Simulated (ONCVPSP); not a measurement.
# PBE ONCV dataset for Si, scalar-relativistic all-electron reference.

ONCVPSP 4.0.1 was run on this input:

```
# ATOM AND REFERENCE CONFIGURATION
# atsym  z   nc   nv     iexc    psfile
  Si 14.00    1    4        4      upf
#
#   n    l    f
    1    0    2.00
    2    0    2.00
    2    1    6.00
    3    0    2.00
    3    1    2.00
#
# PSEUDOPOTENTIAL AND OPTIMIZATION
# lmax
    2
#
#   l,   rc,      ep,       ncon, nbas, qcut
    0    0.80    0.00    4    8   19.00
    1    1.10    0.00    3    6   11.50
    2    1.05    0.21    5    9   10.60
#
# LOCAL POTENTIAL
# lloc, lpopt,  rc(5),   dvloc0
    4    4    0.70    4.00
#
# VANDERBILT-KLEINMAN-BYLANDER PROJECTORs
# l, nproj, debl
    0    2    1.40
    1    2    2.60
    2    2    1.20
#
# MODEL CORE CHARGE
# icmod, fcfact, rcfact
    1    0.55    0.00
#
# LOG DERIVATIVE ANALYSIS
# epsh1, epsh2, depsh
   -7.00    5.00    0.04
#
# OUTPUT GRID
# rlmax, drl
    6.00    0.01
#
# TEST CONFIGURATIONS
# ncnf
    4
# nvcnf
#   n    l    f
    4
    2    0    2.00
    2    1    6.00
    3    0    2.00
    3    1    1.00
#
    4
    2    0    2.00
    2    1    6.00
    3    0    2.00
    3    1    0.00
#
    4
    2    0    2.00
    2    1    6.00
    3    0    1.00
    3    1    0.00
#
    4
    2    0    2.00
    2    1    6.00
    3    0    0.00
    3    1    4.00
#
```

Command:

```bash
oncvpsp.x < Si.dat > Si.out
```

Resulting log (shortened: citation, most of the input echo, consistency checks and plot data are left out):

```
ONCVPSP  (Optimized Norm-Conservinng Vanderbilt PSeudopotential)
scalar-relativistic version 4.0.1

#   n    l    f        energy (Ha)
    1    0    2.00    -6.5631993E+01
    2    0    2.00    -5.1265474E+00
    2    1    6.00    -3.5117357E+00
    3    0    2.00    -3.9736459E-01
    3    1    2.00    -1.4998149E-01

Reference configufation results
  iterations    26
  all-electron total energy (Ha)   -2.89836820D+02

Begin loop to  construct optimized pseudo wave functions
and semi-local pseudopoentials for all angular momenta

Calculating optimized projector #   1

 for l=   0

    Fraction of norm inside rc  0.842094
    Optimizing pswf for qcut=  19.00 a_B^-1,  ecut= 180.48 Ha
    Residual kinetic energy error=  1.75D-08 Ha

    Energy error per electron        Cutoff
         Ha          eV             Ha
         0.01000     0.27211       70.99
         0.00100     0.02721       98.96
         0.00010     0.00272      121.70
         0.00001     0.00027      140.42

Calculating optimized projector #   2

 for l=   0

    Fraction of norm inside rc  0.035301
    Optimizing pswf for qcut=  19.00 a_B^-1,  ecut= 180.48 Ha
    Residual kinetic energy error=  1.43D-08 Ha

    Energy error per electron        Cutoff
         Ha          eV             Ha
         0.01000     0.27211       21.14
         0.00100     0.02721       76.85
         0.00010     0.00272      104.39
         0.00001     0.00027      126.14

Calculating optimized projector #   1

 for l=   1

    Fraction of norm inside rc  0.958836
    Optimizing pswf for qcut=  11.52 a_B^-1,  ecut=  66.33 Ha
    Residual kinetic energy error=  5.80D-05 Ha

    Energy error per electron        Cutoff
         Ha          eV             Ha
         0.01000     0.27211       48.78
         0.00100     0.02721       56.88
         0.00010     0.00272       64.53
         0.00001     0.00027      143.09

Calculating optimized projector #   2

 for l=   1

    Fraction of norm inside rc  0.036137
    Optimizing pswf for qcut=  11.52 a_B^-1,  ecut=  66.33 Ha
    Residual kinetic energy error=  3.12D-05 Ha

    Energy error per electron        Cutoff
         Ha          eV             Ha
         0.01000     0.27211       40.55
         0.00100     0.02721       52.53
         0.00010     0.00272       62.11
         0.00001     0.00027       91.99

   Wellstate for l =  2  n =  3
     eigenvalue =   0.2100
     asymptotic potential =   0.7100
     half-point radius =  6.1023

   Wellstate for l =  2  n =  4
     eigenvalue =   1.4100
     asymptotic potential =   1.9100
     half-point radius =  3.5781

Calculating optimized projector #   1

 for l=   2

    Fraction of norm inside rc  0.014400
    Optimizing pswf for qcut=  10.61 a_B^-1,  ecut=  56.26 Ha
    Residual kinetic energy error=  8.05D-06 Ha

    Energy error per electron        Cutoff
         Ha          eV             Ha
         0.01000     0.27211        9.24
         0.00100     0.02721       24.09
         0.00010     0.00272       40.14
         0.00001     0.00027       54.70

Calculating optimized projector #   2

 for l=   2

    Fraction of norm inside rc  0.074036
    Optimizing pswf for qcut=  10.61 a_B^-1,  ecut=  56.26 Ha
    Residual kinetic energy error=  6.26D-05 Ha

    Energy error per electron        Cutoff
         Ha          eV             Ha
         0.01000     0.27211       23.05
         0.00100     0.02721       39.60
         0.00010     0.00272       53.57
         0.00001     0.00027       89.51

Construct Vanderbilt / Kleinmman-Bylander projectors

B matrix Hermiticity error, ll=   0
   1   2    5.2950E-04

  Orthonormal projector coefficients  1.2661E+01 -2.6241E+00

B matrix Hermiticity error, ll=   1
   1   2    2.3852E-04

  Orthonormal projector coefficients -1.2254E+01 -3.3981E+00

B matrix Hermiticity error, ll=   2
   1   2    8.5212E-06

  Orthonormal projector coefficients -1.9579E+01 -2.7953E+00

Model core correction analysis
  based on d2Exc/dn_idn_j

d2excae - all-electron derivatives

   -8.362002D-02   -7.499217D-02   -3.781745D-03   -1.884926D-03
   -7.504006D-02   -8.122736D-02   -3.694703D-03   -2.478376D-03
   -4.392359D-03   -4.269408D-03   -2.692994D-04   -1.261906D-04
   -2.175965D-03   -2.753420D-03   -1.406321D-04   -9.698085D-05

d2excps - pseudofunction derivatives with no core correction

   -8.471117D-02   -7.559496D-02   -4.434065D-03   -2.390325D-03
   -7.564283D-02   -7.619365D-02   -3.364790D-03   -2.181536D-03
   -5.045423D-03   -3.939758D-03   -2.340753D-04   -1.021888D-04
   -2.681652D-03   -2.456749D-03   -1.166393D-04   -7.034034D-05

rms 2nd derivative error    1.346650E-03

Polynomial model core charge

d2excps - pseudofunction derivatives with core correction

   -7.744231D-02   -7.501441D-02   -3.796615D-03   -2.340352D-03
   -7.506067D-02   -7.622781D-02   -3.305791D-03   -2.175173D-03
   -4.407463D-03   -3.880745D-03   -1.784965D-04   -9.760370D-05
   -2.631563D-03   -2.450384D-03   -1.120542D-04   -6.963179D-05

rms 2nd derivative error    2.001136E-03

Pseudoatom total energy  -97.631078

Diagnostic tests using Vanderbilt-Kleinman-Bylander pseudopotentials
  1 or more projectors used as specified by nproj input data

   l    rcore       rmatch      e in        delta e   norm test  slope test

   0   0.8025270   0.8268935  -5.1265474  -0.0000151   1.0001934   1.0002123
   0   0.8025270   0.8268935  -0.3973646   0.0000187   1.0001031   1.0000923

   1   1.1019266   1.1353834  -3.5117357  -0.0000502   1.0001231   1.0001143
   1   1.1019266   1.1353834  -0.1499815   0.0000039   1.0000185   1.0000541

   2   1.0504341   1.0823275   0.2100000   0.0000290   1.0000888   1.0000888
   2   1.0504341   1.0823275   1.4100000   0.0000419   1.0001248   1.0001248

 Testing for bound ghosts
   n   l    E NL Schr. Eq   E Basis Diag.   E Cutoff

   1   0       -5.126563       -5.126258    407.89
   2   0       -0.397346        0.266681    407.89

   2   1       -3.511786       -3.511646    128.45
   3   1       -0.149978        0.100584    128.45

 Testing for highly-localized positive-energy ghosts
       l    <radius>/rc     E Basis Diag.   E Cutoff

Test configuration 0

   n   l     f        eae           eps        diff
   1   0  2.0000  -65.63199305
   2   0  2.0000   -5.12654738   -5.12656250   -1.51D-05
   2   1  6.0000   -3.51173570   -3.51178589   -5.02D-05
   3   0  2.0000   -0.39736459   -0.39734592    1.87D-05
   3   1  2.0000   -0.14998149   -0.14997754    3.94D-06

    Total energies and differences
      AE_ref= -2.89836820D+02  AE_tst= -2.89836820D+02  dif=  0.00D+00
      PS_ref= -9.76310778D+01  PS_tst= -9.76310778D+01  dif=  4.97D-13
      PSP excitation error= -4.97D-13

Test configuration 1

   n   l     f        eae           eps        diff
   1   0  2.0000  -65.98789348
   2   0  2.0000   -5.47570426   -5.47527232    4.32D-04
   2   1  6.0000   -3.86146401   -3.86021224    1.25D-03
   3   0  2.0000   -0.69950321   -0.69947319    3.00D-05
   3   1  1.0000   -0.42834919   -0.42830428    4.49D-05

    Total energies and differences
      AE_ref= -2.89836820D+02  AE_tst= -2.89552380D+02  dif=  2.84D-01
      PS_ref= -9.76310778D+01  PS_tst= -9.73466423D+01  dif=  2.84D-01
      PSP excitation error=  4.76D-06

Test configuration 2

   n   l     f        eae           eps        diff
   1   0  2.0000  -66.43699071
   2   0  2.0000   -5.90942986   -5.90832529    1.10D-03
   2   1  6.0000   -4.29635628   -4.29250627    3.85D-03
   3   0  2.0000   -1.04868596   -1.04860684    7.91D-05

    Total energies and differences
      AE_ref= -2.89836820D+02  AE_tst= -2.88964655D+02  dif=  8.72D-01
      PS_ref= -9.76310778D+01  PS_tst= -9.67589988D+01  dif=  8.72D-01
      PSP excitation error=  8.67D-05

Test configuration 3

   n   l     f        eae           eps        diff
   1   0  2.0000  -67.01663042
   2   0  2.0000   -6.46352154   -6.46445418   -9.33D-04
   2   1  6.0000   -4.85157200   -4.84652278    5.05D-03
   3   0  1.0000   -1.45115744   -1.45135048   -1.93D-04

    Total energies and differences
      AE_ref= -2.89836820D+02  AE_tst= -2.87716225D+02  dif=  2.12D+00
      PS_ref= -9.76310778D+01  PS_tst= -9.55104963D+01  dif=  2.12D+00
      PSP excitation error=  1.38D-05

Test configuration 4

   n   l     f        eae           eps        diff
   1   0  2.0000  -65.75312061
   2   0  2.0000   -5.24419510   -5.24782008   -3.62D-03
   2   1  6.0000   -3.62854235   -3.63163477   -3.09D-03
   3   1  4.0000   -0.19105068   -0.19107474   -2.41D-05

    Total energies and differences
      AE_ref= -2.89836820D+02  AE_tst= -2.89330472D+02  dif=  5.06D-01
      PS_ref= -9.76310778D+01  PS_tst= -9.71246565D+01  dif=  5.06D-01
      PSP excitation error= -7.30D-05
```

The run took about 4.2 s on one core of a shared server CPU.
